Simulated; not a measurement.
Charge is removed step by step from the 3s1/2 level of Np3+, starting from [Rn] 5f4. Calculated with a radial shooting solver on a logarithmic mesh with Libxc functionals: Dirac Kohn-Sham, PBE, spin-unpolarised, spherical densities, finite nucleus; open shells are shared between the two j in proportion to 2j + 1; Fermi nuclear charge, rms radius 5.7436 fm.

removed (e),E - E(0) (eV),eigenvalue (eV),E minus straight line (eV)
0,0.000,-5665.3,0.000
0.25,1419.2,-5688.3,-8.673
0.5,2844.2,-5711.4,-11.590
0.75,4274.9,-5734.6,-8.712
1,5711.5,-5758.1,0.000

Removing the whole electron costs 5711.5 eV by Delta-SCF, against 5665.3 eV from minus the eigenvalue at the starting occupation. Slater's transition state (half an electron removed) gives 5711.4 eV. Integrating minus the eigenvalue over the occupation (Janak's theorem) gives 5711.5 eV. The mean slope of the eigenvalue, de/dn, is 92.7 eV per electron.

Run times: 5 timed runs behind this needed 0.2 to 0.21 s of wall time each (median 0.2 s), on one thread (processor not recorded).
